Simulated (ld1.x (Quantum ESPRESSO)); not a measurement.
# zirconium (Zr) TM: all-electron and pseudo phase curves

| Item | Value |
| --- | --- |
| Element | zirconium (Zr) |
| Generator | ld1.x (Quantum ESPRESSO) 7.5 |
| Type | norm-conserving Troullier–Martins (Kleinman–Bylander form) |
| Functional | LDA (PZ) |
| Relativity | scalar-relativistic |
| Frozen core | [Ar] 3d10 |
| Valence charge | 12 |
| Reference configuration | 4s2 4p6 4d2 5s2 5p0 |
| Partial waves | 4p (bound): rc 2.00 bohr; 4d (bound): rc 2.75 bohr; 4s (bound): rc 1.40 bohr |
| Local potential | the s channel |
| Core correction | Bessel-smoothed model core inside 1.10 bohr |

Occupied shells without a wave of their own: 5s. They enter only through the test configuration that unscreens the potential, and ld1.x also counts them in the model core charge.

The phase is arctan(r·u′/u) with u = r·R(r), unwrapped; energies in Ry, scanned from -6 to 5 Ry. A pole is an energy at which the radial function vanishes at the test radius. The pseudo phase is shifted by a multiple of π to meet the all-electron one at the reference energy, and phase errors are pseudo minus all-electron; the curves can meet again beyond the range given. Levels narrower than the energy grid can be missing from the lists of poles.

**Question.** For each channel, where are the poles, and over which energies does the pseudopotential scatter like the atom?

**Answer.**

| channel | radius (bohr) | reference energy (Ry) | poles, all-electron | poles, pseudo | unbroken range about the reference energy with phases within 0.05 rad | phase error 1 Ry above the reference energy (rad) |
| --- | --- | --- | --- | --- | --- | --- |
| s | 2.98 | -4.01 | -3.98, 1.78 | -3.98, 1.65 | below -0.4 | -0.000 |
| p | 2.98 | -2.39 | -2.32, 2.80 | -2.32, 2.13 | below -0.1 | -0.002 |
| d | 2.98 | -0.27 | 0.16, 4.72 | 0.16 | below 1.8 | +0.002 |

ld1.x takes every shell without a wave as core, so the model core holds the 5s electrons as well and exchange and correlation see them twice. This cancels in the reference configuration, but the file is broken for other ones, and its errors say nothing about a proper core correction.

Phases in the p channel:

```
E (Ry)  all-electron  pseudo
 -6.00         1.425   1.425
 -5.48         1.417   1.417
 -4.96         1.407   1.407
 -4.44         1.395   1.395
 -3.92         1.379   1.379
 -3.40         1.355   1.355
 -2.88         1.302   1.302
 -2.36        -1.475  -1.475
 -1.84        -1.781  -1.782
 -1.32        -1.850  -1.852
 -0.80        -1.940  -1.946
 -0.28        -2.120  -2.144
  0.24        -2.668  -2.825
  0.76        -3.906  -4.099
  1.28        -4.404  -4.499
  1.80        -4.573  -4.649
  2.32        -4.659  -4.746
  2.84        -4.716  -4.853
  3.36        -4.763  -5.139
  3.88        -4.809  -7.235
  4.40        -4.864  -7.694
  4.92        -4.947  -7.798
```

The run behind this needed 2.9 s of wall time on one thread (processor not recorded).
